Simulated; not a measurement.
C2H9FGaN, singlet, geometry from GFN2-xTB (such geometries of metal compounds can be far from the true shape); the program with CASSCF(4,4)/STO-3G.

The program was given this input:
Input:
```yaml
crystal:
  periodic: [false, false, false]
  atoms:
    - {symbol: Ga, position_ang: [0.77053991, 0.59261605, 0.14102845]}
    - {symbol: H, position_ang: [2.02784864, -0.17611819, 0.58809067]}
    - {symbol: H, position_ang: [0.70776413, 1.48575629, -1.10957997]}
    - {symbol: F, position_ang: [-0.15715534, 1.22796349, 1.48874234]}
    - {symbol: C, position_ang: [-0.24385566, -2.16674324, -0.83119851]}
    - {symbol: N, position_ang: [-0.70770746, -0.93662477, -0.19956687]}
    - {symbol: C, position_ang: [-1.84463431, -0.34319481, -0.89824485]}
    - {symbol: H, position_ang: [-1.03410313, -2.92315510, -0.88171610]}
    - {symbol: H, position_ang: [0.09605821, -1.93894968, -1.84233277]}
    - {symbol: H, position_ang: [0.60060728, -2.56340058, -0.26623259]}
    - {symbol: H, position_ang: [-1.01326561, -1.15989483, 0.75024533]}
    - {symbol: H, position_ang: [-2.70212106, -1.02194889, -0.93982697]}
    - {symbol: H, position_ang: [-1.54077090, -0.08478462, -1.91402634]}
    - {symbol: H, position_ang: [-2.12946498, 0.57572836, -0.38155625]}
basis:
  gaussian:
    orbitals: STO-3G
hamiltonian:
  xc: hf
magnetization: {spin_polarized: false}
correlation: {active_space: {window: {electrons: 4, orbitals: 4}}}
```

The log (banner, timings and long lists left out):

```
Functional definition: HF
596 factors; integrals over basis functions are off by at most 5.2e-5 eV
mean field evaluation 1: about -58031.3786 eV, gradient 2.3e1 eV
mean field evaluation 2: about -58031.6129 eV, gradient 2.3e1 eV
mean field evaluation 4: about -58034.4598 eV, gradient 2.2e0 eV
mean field evaluation 8: about -58034.5005 eV, gradient 6.1e-2 eV
mean field -58034.49789244 eV, -2132.7284603518 hartree, gradient 2.9e-6 eV, S^2 0.000000; 0 other end points of the search recorded, 0 dependent functions left out
reference -58034.49789244 eV, -2132.7284603518 hartree; 34, 34 occupied and 13, 13 virtual orbitals, 596 factors
state -58035.35028926 eV, -2132.7597853571 hartree
Total energy: -58035.35028926 eV, -2132.7597853571 hartree
```
